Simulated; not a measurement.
CH6Se2Si (`C[Se][Se][SiH3]`). Total charge 0; spin multiplicity 1.

```json
{"atom": "C1", "x (Å)": "1.288", "y (Å)": "-1.366", "z (Å)": "-0.775"}
{"atom": "Se2", "x (Å)": "-0.592", "y (Å)": "-1.625", "z (Å)": "-0.346"}
{"atom": "Se3", "x (Å)": "-0.685", "y (Å)": "-0.457", "z (Å)": "1.675"}
{"atom": "Si4", "x (Å)": "-1.150", "y (Å)": "1.534", "z (Å)": "0.665"}
{"atom": "H5", "x (Å)": "1.503", "y (Å)": "-0.305", "z (Å)": "-0.883"}
{"atom": "H6", "x (Å)": "1.911", "y (Å)": "-1.812", "z (Å)": "-0.004"}
{"atom": "H7", "x (Å)": "1.452", "y (Å)": "-1.875", "z (Å)": "-1.727"}
{"atom": "H8", "x (Å)": "-1.200", "y (Å)": "2.566", "z (Å)": "1.736"}
{"atom": "H9", "x (Å)": "-0.075", "y (Å)": "1.872", "z (Å)": "-0.302"}
{"atom": "H10", "x (Å)": "-2.452", "y (Å)": "1.468", "z (Å)": "-0.039"}
```

Question: What are the harmonic wavenumbers in cm⁻¹ at PBE0-D4/def2-TZVP (finite differences of forces, unscaled)? (An estimate is asked.)

Answer: the program gave: 64, 90, 149, 154, 178, 297, 394, 586, 593, 605, 899, 912, 918, 927, 941, 1301, 1445, 1464, 2216, 2230, 2245, 3067, 3164, 3186.

Question: Is this a minimum?

Answer: Yes, all 24 modes are real.

Question: Give the ideal-gas thermochemistry at 298.15 K and 1 bar (rigid rotor, harmonic oscillator; point group C1, symmetry number 1).

Answer: Zero-point energy 167.6 kJ/mol; H(298) − E = 190.5 kJ/mol; entropy 379.4 J/(mol·K), of which translation 175.2, rotation 119.9, vibration 84.3; G(298) − E = 77.4 kJ/mol. Modes under 100 cm⁻¹ are hindered rotations or soft bends, so the harmonic entropy is rough.

Question: And at 400, 500, 600, 800 and 1000 K?

Answer: 
| T (K) | H − E (kJ/mol) | S (J/mol/K) | G − E (kJ/mol) |
| --- | --- | --- | --- |
| 400 | 202.8 | 414.6 | 36.9 |
| 500 | 216.3 | 444.8 | -6.1 |
| 600 | 231.2 | 471.9 | -51.9 |
| 800 | 263.9 | 518.8 | -151.1 |
| 1000 | 299.7 | 558.7 | -259.0 |

Question: Rotational constants (cm⁻¹)?

Answer: 0.1074, 0.04214, 0.03671.

Wall-clock times of runs on this molecule (10 atoms): PBE0-D4/def2-TZVP relaxation, 38 s; PBE0-D4/def2-TZVP vibrational analysis, 3 min. They ran on 4 threads (processor not recorded). The program was a development build.
